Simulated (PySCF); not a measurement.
# `CSc1cccc(S(=O)(=O)Cl)c1C`, C8H9ClO2S2

Cartesian coordinates in Å; atom numbers follow the order of the lines, from 1:
```xyz
22

C     3.0418    0.8061   -0.5516
S     2.6082   -0.3483    0.7892
C     0.9572   -0.7481    0.2270
C     0.7940   -1.8845   -0.5501
C    -0.4507   -2.2270   -1.0524
C    -1.5372   -1.4189   -0.7658
C    -1.3528   -0.3069    0.0289
S    -2.8139    0.6573    0.3409
O    -3.9297    0.0929   -0.3450
O    -2.9654    1.0075    1.7165
Cl   -2.3636    2.3840   -0.6525
C    -0.1271    0.0741    0.5527
C     0.0145    1.2898    1.3991
H     4.0569    1.1341   -0.3564
H     2.3637    1.6534   -0.5421
H     2.9924    0.2837   -1.5022
H     1.6575   -2.4975   -0.7607
H    -0.5696   -3.1082   -1.6622
H    -2.5269   -1.6309   -1.1364
H    -0.8279    1.3751    2.0802
H     0.9412    1.2478    1.9677
H     0.0272    2.1841    0.7745
```

Computed, not measured: GIAO PBE0/pcSseg-1 magnetisability, rotational g tensor and spin-rotation constants, non-relativistic, gas phase in PySCF 2.14.0. Geometry: GFN2-xTB.

Question: Give the nuclear spin-rotation constants along the inertial axes (H = +C I·J) beside the isotropic shieldings.

Answer: Rotational constants 1.0167, 0.3719, 0.3206 GHz. A star marks the isotopologue with that one atom substituted, in its own axes.
| atom | isotope | Caa (kHz) | Cbb (kHz) | Ccc (kHz) | mean (kHz) | σ (ppm) |
| --- | --- | --- | --- | --- | --- | --- |
| Cl11 | 35Cl | 0.704 | 0.147 | 0.112 | 0.321 | 340.4 |
| H14 | 1H | -0.018 | -0.025 | -0.035 | -0.026 | 29.7 |
| H15 | 1H | -0.010 | -0.024 | -0.037 | -0.024 | 29.5 |
| H16 | 1H | -0.108 | -0.017 | -0.013 | -0.046 | 29.6 |
| H17 | 1H | 0.084 | -0.025 | -0.030 | 0.009 | 23.3 |
| H18 | 1H | -0.107 | 0.033 | -0.025 | -0.033 | 24.1 |
| H19 | 1H | 0.035 | -0.009 | -0.031 | -0.002 | 23.4 |
| H20 | 1H | -0.034 | -0.031 | -0.012 | -0.025 | 27.6 |
| H21 | 1H | -0.017 | -0.024 | -0.024 | -0.022 | 27.8 |
| H22 | 1H | -0.102 | -0.015 | -0.012 | -0.043 | 28.9 |
| C1 | 13C* | 0.167 | 0.058 | 0.044 | 0.090 | 160.6 |
| S2 | 33S* | 0.217 | 0.090 | 0.096 | 0.134 | 509.6 |
| C3 | 13C* | 0.467 | 0.146 | 0.055 | 0.223 | 37.8 |
| C4 | 13C* | 0.491 | 0.138 | 0.054 | 0.228 | 37.4 |
| C5 | 13C* | 0.360 | 0.165 | 0.046 | 0.190 | 55.2 |
| C6 | 13C* | 0.436 | 0.142 | 0.044 | 0.208 | 53.4 |
| C7 | 13C* | 0.467 | 0.134 | 0.069 | 0.223 | 36.0 |
| S8 | 33S* | 0.469 | 0.142 | 0.121 | 0.244 | 174.8 |
| O9 | 17O* | -0.366 | -0.096 | -0.073 | -0.178 | 52.5 |
| C12 | 13C* | 0.448 | 0.162 | 0.046 | 0.219 | 38.8 |
| C13 | 13C* | 0.158 | 0.050 | 0.043 | 0.084 | 169.2 |

For the geometry as given, no vibrational averaging.

Run time: the PySCF run behind this (22 atoms in its input) took 3.6 min of wall time on one thread of Arm Neoverse N1, with a peak memory of 1.5 GiB. The host was shared with other jobs.
